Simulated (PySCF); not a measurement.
[PySCF 2.14.0 with density-fitted response routines: GFN2-xTB structure; NMR shieldings at PBE0/pcSseg-1/GIAO; relativity neglected; no solvent; a single conformation; one averaged value for each set of equivalent atoms]

Shifts are taken against calculated references (same method and geometry level): TMS for 1H (σ = 31.72 ppm), 13C (σ = 186.93 ppm). Shifts are as computed. Against solution values, carbons near 30 ppm lie about +3 ppm off and those near 130 ppm about +5 ppm. Of 1211 compounds with measured shifts, 218 miss one by over three times the rms of a fit or turn the order of signals round; such compounds aren't used in these exercises.

(1) Order these molecules by the shift of their most deshielded carbon, lowest δ first.
A. C[Si](C)(C)c1ccncc1
B. O=[PH]1CCP(C(F)(F)F)CC1
C. O=[P@]12CCC[C@H]1CCC2
D. C[Si](C)(C)c1ccccn1

(2) How many 13C and 1H signals does each give (equivalence by symmetry and fast rotation, but not about amide C–N or C=N bonds)? `O=[P@]12CCC[C@H]1CCC2`, `O=[PH]1CCP(C(F)(F)F)CC1`, `C[Si](C)(C)c1ccccn1`, `C[Si](C)(C)c1ccncc1`

## Answers

(1) C (40.3 ppm, sp3 CH bonded to P), B (140.6 ppm, CF3 carbon), A (155.0 ppm, substituted aromatic carbon), D (174.7 ppm, substituted aromatic carbon next to a ring nitrogen).

(2) O=[P@]12CCC[C@H]1CCC2: 4 C, 7 H; O=[PH]1CCP(C(F)(F)F)CC1: 3 C, 5 H; C[Si](C)(C)c1ccccn1: 6 C, 5 H; C[Si](C)(C)c1ccncc1: 4 C, 3 H.

Time and hardware: 4 timed runs behind this (PBE0/pcSseg-1 NMR shielding; inputs of 20 to 23 atoms) took 48 to 98 s of wall time each, on one thread of Arm Neoverse V1 (where recorded). Some hosts were shared with other jobs, which can slow a run.
